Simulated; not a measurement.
Energy profile

The step: CH₅ClGe ([CH3][GeH2][Cl]) + HF → CH₅FGe ([CH3][GeH2][F]) + HCl; bonds formed: Ge1–F7, Cl2–H6; bonds broken: Ge1–Cl2, H6–F7 (atoms numbered as in the saddle structure below).

```csv
atom,x (Å),y (Å),z (Å)
Ge1,-0.6993,0.2044,-0.3019
Cl2,1.0205,-1.1836,-1.6602
H3,-1.7213,-0.6815,-1.0185
H4,-1.3287,1.6024,-0.1215
C5,0.1326,-0.3779,1.3397
H6,1.0731,0.4876,-1.7530
F7,0.6371,1.3723,-1.4293
H8,-0.5060,-0.1003,2.1811
H9,0.2994,-1.4525,1.3187
H10,1.0927,0.1291,1.4448
```

Electronic energies by CCSD(T) at an estimated basis limit (MP2 extrapolated from triple and quadruple zeta, plus CCSD(T) − MP2 in triple zeta), on PBE0-D4/def2-TZVP structures; CH6ClFGe, singlet; no counterpoise correction. Computed with an electronic-structure code (basis: def2-TZVPP and def2-QZVPP); correlated methods freeze the cores. Filled d shells of the heavier atoms are correlated. The def2 sets are not built for correlating such inner shells, so the correlated values are less sure here. Extrapolation: Hartree–Fock as exp(−7.88 √X), correlation as X^−2.97.

Q: Give the profile in kJ/mol, counted from the separated reactants. (Judge from chemistry; the value comes from the calculation.)

A: By the calculation:
| point | kJ/mol |
| --- | --- |
| separated: CH5ClGe (linked as [CH3][GeH2][Cl]; Ge1, Cl2, H3, H4, C5, H8, H9, H10; singlet) + HF (H6, F7; singlet) | 0.0 |
| start structure | -22.6 |
| saddle | 108.4 |
| end structure | -3.3 |
| separated: CH5FGe (linked as [CH3][GeH2][F]; Ge1, H3, H4, C5, F7, H8, H9, H10; singlet) + HCl (Cl2, H6; singlet) | 18.9 |

No T1 diagnostic of these runs exceeds 0.012.

For scale, one of the runs: CCSD(T)/def2-TZVPP, 236 basis functions, launched by `dft run in.yaml --threads 8 --pin off --events-out ev --progress --plain --max-ram 19148MiB`. Hardware: 8 CPU threads of an Arm Neoverse V1, shared host. Wall time 99 s; peak host memory 4.4 GiB.
